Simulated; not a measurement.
`BC[SiH](C)Cl` + `COC(N)O` → `BC(O)OC` + `C[SiH](Cl)CN`  (formal exchange of groups at a B–C bond)

Isolated molecules relaxed with PBE0-D4/def2-TZVP; ΔE leaves out vibrations. CCSD(T)/CBS adds triple-zeta CCSD(T) − MP2 to the extrapolated MP2 energy (def2 sets, frozen cores). Functionals use def2-TZVPP. B3LYP here is the variant with VWN-RPA as its local correlation; programs differ in this. Each species was taken in one conformer, which may not be the lowest. Close contacts that the SMILES don't draw, and that count in the energies: O···B 1.65 Å in `BC(O)OC`.

`BC[SiH](C)Cl`:

Cartesian coordinates in Å:
```
B -0.574 1.750 -1.382
C -0.868 0.744 -0.257
Si 0.681 -0.263 0.086
C 0.356 -1.603 1.331
Cl 1.335 -1.145 -1.665
H -0.004 2.775 -1.138
H -0.862 1.508 -2.517
H -1.657 0.019 -0.478
H -1.050 1.219 0.715
H 1.774 0.632 0.541
H 1.263 -2.183 1.511
H -0.422 -2.282 0.974
H 0.029 -1.170 2.280
```

`COC(N)O`:

```xyz
12

C     1.020   -1.139    0.876
O    -0.229   -0.772    0.334
C    -0.257    0.517   -0.187
N    -1.565    0.871   -0.622
O     0.629    0.560   -1.271
H     1.350   -0.411    1.630
H     1.786   -1.218    0.102
H     0.886   -2.108    1.357
H     0.060    1.228    0.597
H    -2.191    0.963    0.168
H    -1.921    0.141   -1.229
H     0.431    1.368   -1.754
```

`BC(O)OC`:

Cartesian coordinates in Å:
```
B -1.681 -0.381 -0.756
C -0.523 0.225 0.071
O -0.171 -0.215 -1.405
O 0.184 -0.490 0.953
C 1.509 -0.040 1.172
H -1.937 -1.539 -0.626
H -2.457 0.368 -1.278
H -0.329 1.301 0.117
H -0.148 0.567 -1.968
H 1.906 -0.610 2.011
H 2.128 -0.215 0.288
H 1.521 1.028 1.421
```

`C[SiH](Cl)CN`:

Z-matrix (Å, degrees):
```
C
Si 1 1.859
H 1 1.092 2 111.0
H 1 1.092 2 110.7 3 120.2
H 1 1.094 2 110.3 3 -120.1
Cl 2 2.075 1 108.7 3 -60.2
C 2 1.873 1 112.0 3 57.8
H 2 1.483 1 111.5 3 -177.0
N 7 1.455 2 111.1 1 -175.4
H 7 1.103 2 108.6 1 -47.7
H 7 1.098 2 106.0 1 66.2
H 9 1.012 7 110.7 2 58.5
H 9 1.012 7 111.4 2 177.9
```

Is it downhill or uphill in electronic energy at CCSD(T)/CBS, and by how much? (Best estimate.)

The calculation gave: Uphill: ΔE = +0.92 eV.

What do these levels give: PBE-D4, PBE0-D4, r2SCAN, PBE0, B3LYP, HF/def2-TZVPP, CCSD/def2-TZVPP, CCSD(T)/def2-TZVPP, MP2/def2-QZVPP, HF/CBS(def2), MP2/CBS(def2), CCSD/CBS(def2)? (Best estimate.)

Computed: PBE-D4 0.72, PBE0-D4 0.87, r2SCAN 0.86, PBE0 0.87, B3LYP 0.86, HF/def2-TZVPP 1.28, CCSD/def2-TZVPP 0.98, CCSD(T)/def2-TZVPP 0.92, MP2/def2-QZVPP 0.93, HF/CBS(def2) 1.28, MP2/CBS(def2) 0.93, CCSD/CBS(def2) 0.99 eV.

Largest T1 diagnostic among the species: 0.013.

From PBE to PBE0 (25 % exact exchange), in def2-TZVPP and without D4, ΔE moves by +0.15 eV. In def2-TZVPP, CCSD(T) changes the Hartree–Fock value by −0.36 eV (the triples alone add −0.06 eV) and MP2 changes it by −0.36 eV.

Wall times of runs on species here (12 to 13 atoms): PBE-D4/def2-TZVPP single point (4 runs), 1.6 to 3.5 s each; PBE0-D4/def2-TZVPP single point (4 runs), 1.7 to 4.2 s each; MP2/def2-QZVPP single point (4 runs), 16 to 31 s each; PBE0-D4/def2-TZVP relaxation (4 runs), 15 to 36 s each; PBE0-D4/def2-TZVP vibrational analysis, 2.4 min; CCSD(T)/def2-TZVPP single point (4 runs), 92 s to 3.9 min each. They ran on 4 threads of various Arm Neoverse and Intel Xeon processors (where recorded). Some hosts were shared, so the times are rough. The program was a development build.
